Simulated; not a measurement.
C24H30, a nanocrystal cut from hexagonal diamond. Total charge 0; triplet. Geometry PBE-D4/def2-SVP, that of the neutral singlet; atoms count from 1.

```xyz
54

C    -2.220   -1.867   -0.082
C    -1.281   -3.012   -0.549
C    -2.379    0.609    0.589
C    -1.930    1.156    1.956
C    -1.435   -0.560    0.115
C    -0.307   -0.802    1.151
C     0.158   -2.492   -0.675
C     0.646   -1.954    0.680
C    -0.484    1.669    1.833
C     0.484    0.513    1.374
C     1.587    0.261    2.415
C     2.084   -1.415    0.588
C     2.534   -0.879    1.954
C    -2.361    1.772   -0.419
C    -0.736   -0.187   -1.218
C     0.216   -1.339   -1.691
C    -0.917    2.288   -0.553
C    -0.474    2.827    0.819
C     0.046    1.140   -1.041
C     1.145    0.865    0.017
C     1.644   -0.786   -1.836
C     2.100   -0.286   -0.455
C     0.718    1.504   -2.375
C     1.664    0.367   -2.848
H    -2.723   -2.129    0.874
H    -3.031   -1.689   -0.820
H    -1.305   -3.860    0.167
H    -1.612   -3.421   -1.527
H    -3.414    0.213    0.674
H    -2.016    0.383    2.746
H    -2.598    1.988    2.266
H    -0.769   -1.103    2.112
H     0.829   -3.313   -1.010
H     0.621   -2.780    1.423
H    -0.141    2.043    2.822
H     1.110    0.015    3.388
H     2.148    1.207    2.576
H     2.763   -2.231    0.259
H     2.542   -1.709    2.691
H     3.582   -0.518    1.881
H    -3.020    2.591   -0.059
H    -2.768    1.459   -1.401
H    -1.514   -0.038   -1.994
H    -0.123   -1.716   -2.680
H    -0.888    3.111   -1.297
H    -1.173    3.624    1.153
H     0.527    3.300    0.761
H     1.748    1.786    0.146
H     2.322   -1.600   -2.175
H     3.136    0.107   -0.541
H    -0.072    1.706   -3.130
H     1.273    2.458   -2.246
H     1.358   -0.013   -3.845
H     2.703    0.740   -2.962
```

Single mean-field runs in def2-TZVP are fitted with def2-universal-jkfit. At PBE0-D4/def2-TZVP a singlet of charge 0 lies 6.30 eV below the triplet at the same geometry.

**Question.** Estimate the Mulliken populations of the heavy atoms from the PBE0/def2-TZVP orbitals of the program.

**Answer.** 
```csv
atom,charge (e),spin (α − β)
C1,-0.15,-0.07
C2,-0.14,-0.05
C3,0.00,-0.06
C4,-0.13,-0.03
C5,0.32,0.15
C6,-0.44,0.04
C7,0.03,0.07
C8,0.16,-0.22
C9,0.00,-0.07
C10,0.32,0.12
C11,-0.14,-0.04
C12,0.03,0.05
C13,-0.13,-0.04
C14,-0.13,-0.05
C15,-0.43,-0.02
C16,0.18,-0.27
C17,0.00,-0.06
C18,-0.13,-0.04
C19,0.32,0.16
C20,-0.44,0.03
C21,0.03,0.07
C22,0.16,-0.23
C23,-0.15,-0.08
C24,-0.14,-0.06
```
Mulliken values and Mayer orders depend strongly on the basis.

**Question.** Where does the spin sit?

**Answer.** Summed by element: C -0.71, H 2.71, of 2 unpaired in all. Largest on single atoms: C16 -0.27, H43 0.26, H44 0.24.

**Question.** And the Mayer bond orders between bonded heavy atoms (over 0.3)?

**Answer.** C1–C2 1.15 (1.55 Å); C1–C5 0.85 (1.54 Å); C2–C7 0.98 (1.53 Å); C3–C4 1.07 (1.54 Å); C3–C5 1.00 (1.58 Å); C3–C14 1.10 (1.54 Å); C4–C9 1.09 (1.54 Å); C5–C6 0.91 (1.55 Å); C5–C15 0.98 (1.55 Å); C6–C8 1.16 (1.57 Å); C6–C10 0.98 (1.55 Å); C7–C8 0.96 (1.54 Å); C7–C16 1.01 (1.54 Å); C8–C12 1.00 (1.54 Å); C9–C10 0.99 (1.58 Å); C9–C18 1.10 (1.54 Å); C10–C11 0.80 (1.54 Å); C10–C20 0.99 (1.55 Å); C11–C13 1.16 (1.55 Å); C12–C13 0.95 (1.53 Å); C12–C22 1.01 (1.54 Å); C14–C17 1.09 (1.54 Å); C15–C16 1.17 (1.57 Å); C15–C19 0.97 (1.55 Å); C16–C21 1.00 (1.54 Å); C17–C18 1.07 (1.54 Å); C17–C19 1.00 (1.58 Å); C19–C20 0.91 (1.55 Å); C19–C23 0.87 (1.54 Å); C20–C22 1.16 (1.57 Å); C21–C22 0.96 (1.54 Å); C21–C24 0.99 (1.53 Å); C23–C24 1.15 (1.55 Å).
